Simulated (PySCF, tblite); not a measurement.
Isomers of C4H9FSi. Level: GFN2-xTB in tblite, geometry and Hessian alike; calculated harmonic values, unscaled, isolated species. Against measured fundamentals such values can be off by several per cent, at times by over 20. Modes of hydrogen on silicon can be 10 to 20 % off. One conformer each.

Electronic energies: PBE0/pcSseg-1 single points on the GFN2-xTB geometries (PySCF, gas phase).

```tsv
SMILES	electronic energy, lowest = 0 (kJ/mol)
C=C(F)C[SiH2]C	236.2
FC[C@@H]1CC[SiH2]1	271.0
F[SiH]1CCCC1	0.0
C/C=C(/[SiH3])CF	291.5
```

Problem. How do GFN2-xTB zero-point energies change the relative energies?

Solution. 
```
            SMILES  ZPE (kJ/mol)  of it from modes above 1550 cm⁻¹  electronic (kJ/mol)  with ZPE, lowest = 0 (kJ/mol)  lowest mode (cm⁻¹)  rings
      F[SiH]1CCCC1         320.5                             157.0                  0.0                            0.0                  87      1
    C=C(F)C[SiH2]C         299.0                             165.3                236.2                          214.6                  40      0
FC[C@@H]1CC[SiH2]1         308.9                             151.9                271.0                          259.4                  70      1
  C/C=C(/[SiH3])CF         295.2                             158.1                291.5                          266.2                  57      0
```

The zero-point energies span 25.3 kJ/mol, from `C/C=C(/[SiH3])CF` to `F[SiH]1CCCC1`. The order is unchanged.

Problem. And how do the electronic energies of GFN2-xTB itself compare?

Solution. `F[SiH]1CCCC1` 0.0; `C=C(F)C[SiH2]C` 247.8; `FC[C@@H]1CC[SiH2]1` 227.1; `C/C=C(/[SiH3])CF` 235.9 kJ/mol, lowest = 0. Against the energies above, taken from the same isomer `F[SiH]1CCCC1`, the largest difference is 55.6 kJ/mol.

Problem. What do entropy and thermal enthalpy add at 298.15 K and 1 bar (rigid rotor, harmonic oscillator, one conformer each)?

Solution. 
```json
{"SMILES": "F[SiH]1CCCC1", "point group": "C1", "symmetry number": "1", "S (J/(mol K))": "340.2", "H − H(0) (kJ/mol)": "20.45", "ZPE + H − H(0) − TS (kJ/mol)": "239.6"}
{"SMILES": "C=C(F)C[SiH2]C", "point group": "C1", "symmetry number": "1", "S (J/(mol K))": "386.0", "H − H(0) (kJ/mol)": "25.44", "ZPE + H − H(0) − TS (kJ/mol)": "209.3"}
{"SMILES": "FC[C@@H]1CC[SiH2]1", "point group": "C1", "symmetry number": "1", "S (J/(mol K))": "351.1", "H − H(0) (kJ/mol)": "21.60", "ZPE + H − H(0) − TS (kJ/mol)": "225.8"}
```

Not tabulated: `C/C=C(/[SiH3])CF` (point group not settled).

Wall time of the runs with 15 atoms in the input: PBE0/pcSseg-1 NMR shielding in PySCF (4 runs), 15 to 30 s each. They ran on one thread of various Arm Neoverse processors (where recorded). Each time covers all that its run computed. Some hosts were shared with other jobs, which can slow a run.
